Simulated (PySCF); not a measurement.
Isomers of C5H7SSi2 (doublet state), one GFN2-xTB conformer each. Single-point energies are computed at B3LYP/pcH-1 (PySCF, gas phase, no added dispersion term), electronic only. GFN2-xTB treats the open shell by occupation alone, and not every SCF solution was tested for stability.

**Question.** Rank them by B3LYP/pcH-1 energy, lowest first (kJ/mol).
A. `[CH:1]#[C:2][Si:3]([C:4]#[C:5][CH3:6])[S:7][SiH3:8]` (doublet state) with C2–Si3–S7–Si8 53°
B. `[CH:1]#[C:2][Si@H:3]([C:4]#[C:5][CH3:6])[S:7][SiH2:8]` (doublet state) with C2–Si3–S7–Si8 -176°, Si3–S7–Si8–H -174° and 63°

**Answer.** A (0.0), B (2.5).

Neighbours under 21 kJ/mol apart (C#C[Si](C#CC)S[SiH3] and C#C[Si@H](C#CC)S[SiH2]) can change places with a better method, another conformer or zero-point energy. GFN2-xTB itself gives, in the same order: 0.0, 20.7. Both levels put the same isomer lowest.

Two timed runs behind this (inputs of 15 atoms) needed 2.3 min of wall time each, on one thread of Arm Neoverse V1 or Arm Neoverse V2. The hosts were shared with other jobs, which can slow a run.
